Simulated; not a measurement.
Results of a calculation; reference values are marked as such.
All-electron atom: Re3+ in [Kr] 4d10 4f14 5s1 5p6 5d4 6d1 (not the ground configuration). Level of theory: Dirac Kohn-Sham, HCTH/407, spin-unpolarised, spherical densities, point nucleus; open shells fill j = l - 1/2 first (a radial shooting solver on a logarithmic mesh with Libxc functionals).

Normalised radial functions P(r) = r R(r) (large component), r in bohr:

| r | 4f7/2 | 5p3/2 |
|---|---|---|
| 0.001252 | 0.0000 | 0.0018 |
| 0.002007 | 0.0000 | 0.0042 |
| 0.003217 | 0.0000 | 0.0100 |
| 0.005117 | 0.0000 | 0.0228 |
| 0.008203 | 0.0000 | 0.0501 |
| 0.01315 | 0.0002 | 0.1022 |
| 0.02108 | 0.0013 | 0.1836 |
| 0.03353 | 0.0067 | 0.2611 |
| 0.05376 | 0.0314 | 0.2247 |
| 0.08619 | 0.1240 | -0.0597 |
| 0.1371 | 0.3796 | -0.3732 |
| 0.2198 | 0.8619 | -0.0714 |
| 0.3523 | 1.2977 | 0.5509 |
| 0.5648 | 1.2128 | 0.0232 |
| 0.8983 | 0.7005 | -0.9701 |
| 1.44 | 0.2301 | -0.8451 |
| 2.309 | 0.0343 | -0.2196 |
| 3.672 | 0.0016 | -0.0149 |
| 5.887 | 0.0000 | -0.0001 |
| 9.438 | 0.0000 | 0.0000 |

4f7/2: eigenvalue -83.984 eV, 0 radial nodes, <r> = 0.577 bohr, 90 % of the charge inside 0.945 bohr. 5p3/2: eigenvalue -82.979 eV, 3 radial nodes at r = 0.0800, 0.230, 0.570 bohr, <r> = 1.20 bohr, 90 % of the charge inside 1.73 bohr.

The run behind this took 0.24 s of wall time on one thread (processor not recorded).
